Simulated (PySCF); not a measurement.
**What settings do to a single point of [OsO3Cl]+**

The sound run of [OsO3Cl]+ (singlet) uses PySCF 2.14.0, RKS B3LYP, Os def2-SVP with ECP60, O def2-SVP, Cl def2-SVP; non-relativistic Hamiltonian with scalar-relativistic core potentials where named; density fitting; no spin-orbit coupling, grid (50, 194), threshold 1e-8 Eh and 55 cycles, at the relaxed geometry:

```xyz
5

Os    0.2961    0.3796    0.0000
O     1.9661    0.3500    0.0000
O    -0.3617    1.9124    0.0000
O    -0.8027   -1.0605    0.0000
Cl   -1.1918   -2.6669    0.0000
```

There Os1 has a Mulliken charge of 1.26 e and the dipole about the centre of mass is 4.05 D. Each run below changes one thing and starts from free metal ions and neutral atoms unless it says otherwise; with 55 cycles, smearing, a level shift and second-order steps follow where DIIS fails, and their cycles count. Energy shifts count from the sound run.

```csv
change,outcome,cycles,energy shift (eV),largest force component (eV/Å),charge on Os1 (e),dipole about the centre of mass (D)
start from a density of up to 30 smeared cycles (not counted),converged,10,0.0000,0.02,1.26,4.05
all coordinates × 1.05,converged,17,0.63,4.44,1.25,4.17
```

Problem. One further run converged with energy shift (eV) 27.62, largest force component (eV/Å) 23.20, charge on Os1 (e) 0.23, dipole about the centre of mass (D) 4.44. Which change was it?
A. spin (2S) set to 12, limit 77 cycles
B. grid (15, 26)
C. threshold 1e-05

Solution. A.

Problem. And the other changes listed?

Solution. 
```csv
change,outcome,cycles,energy shift (eV),largest force component (eV/Å),charge on Os1 (e),dipole about the centre of mass (D)
threshold 1e-05,converged,18,0.0000,0.02,1.26,4.05
"grid (15, 26)",converged,17,1.79,2.96,1.25,4.08
```

Unsound on purpose, so not properties of the compound: grid (15, 26); spin (2S) set to 12, limit 77 cycles.

Forces carry noise of the integration grid, about 0.01 to 0.03 eV/Å.

On relaxing from the template, bonds within or between ligands changed, so the formula names the start rather than the bonding at the end.

Run times: 7 timed runs behind this (inputs of 5 atoms) took 2.1 to 47 s of wall time each (median 3.1 s), on 2 threads of Arm Neoverse V1. The hosts were shared with other jobs, which can slow a run.
